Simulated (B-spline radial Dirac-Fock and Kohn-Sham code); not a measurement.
**Kohn-Sham estimates against Dirac-Fock for the levels of Bh⁸⁸⁺**

System: the Bh⁸⁸⁺ ion in the configuration [Ar] 3d1 (predicted ground configuration).

The density-functional columns are spherical, spin-unpolarised Dirac-Kohn-Sham results without Breit or QED terms: −ε is minus the orbital energy of the initial state and ΔSCF the difference of two total energies. The reference in the last column comes from relaxed Dirac-Fock hole states (ΔSCF) with Breit and QED corrections and a finite nucleus. All numbers are from a radial B-spline solver, in eV; a selection of levels is shown. For the 1s level of heavy atoms much of the gap between ΔSCF and the reference is the Breit and QED part, -1273.8 eV here; for other levels the error of the functional can be larger.

```
     level    LDA −ε  LDA ΔSCF  Dirac-Fock
    K (1s)  177619.5  178704.3    177402.5
   L1 (2s)   41874.6   42137.7     42079.6
L2 (2p1/2)   41023.0   41360.9     41113.3
L3 (2p3/2)   32532.2   32778.9     32709.9
   M1 (3s)   16252.9   16358.5     16363.8
M2 (3p1/2)   15916.5   16031.4     15965.7
M3 (3p3/2)   13635.4   13731.9     13709.9
 M4,5 (3d)   12936.7   13047.9     13036.4
```

Values without a named source are computed, but for edge energies of neutral atoms, which are taken from tables.
